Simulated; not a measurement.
Reaction (silylene formation by 1,1-elimination): `C=C[Si](N)(N)Br` → `C=CBr` + `N[Si]N`

Gas-phase electronic energies from the program, PBE0-D4/def2-TZVP geometries. CCSD(T)/CBS adds triple-zeta CCSD(T) − MP2 to the extrapolated MP2 energy (def2 sets, frozen cores). This one scheme is used for every species. Functionals use def2-TZVPP. For Br outer-core shells are correlated without core-valence functions, which leaves a few kJ/mol of doubt a bond. Scalar relativity is left out up to krypton. Each species was taken in one conformer, which may not be the lowest.

Question: Is it downhill or uphill in electronic energy at CCSD(T)/CBS, and by how much? (Best estimate.)

Answer: Computed: Uphill: ΔE = +71.3 kcal/mol.

Question: What do these levels give: PBE-D4, r2SCAN-D4, r2SCAN, MP2/def2-TZVPP, HF/CBS(def2), MP2/CBS(def2)? (Estimate.)

Answer: Computed: PBE-D4 66.2, r2SCAN-D4 72.2, r2SCAN 71.2, MP2/def2-TZVPP 73.0, HF/CBS(def2) 68.9, MP2/CBS(def2) 75.7 kcal/mol.

Largest T1 diagnostic among the species: 0.013.

From PBE to PBE0 (25 % exact exchange), in def2-TZVPP and without D4, ΔE moves by +5.7 kcal/mol. The D4 term adds +5.8 kcal/mol with B3LYP and +3.2 kcal/mol with PBE0; it sums over pairs of atoms, weighted by their polarisabilities, and B3LYP, whose exchange is more repulsive, gets the larger term.

B3LYP here is the variant with VWN-RPA as its local correlation; programs differ in this.

Wall-clock times of runs on species here (6 to 13 atoms): PBE-D4/def2-TZVPP single point (3 runs), 0.9 to 8 s each on 2 to 4 threads, plus one NVIDIA H100 GPU for one of the runs; PBE0-D4/def2-TZVP vibrational analysis (2 runs), 27 to 29 s each on 4 threads. They ran on various AMD EPYC and Arm Neoverse processors. The hosts and some GPUs were shared, and the program was a development build.
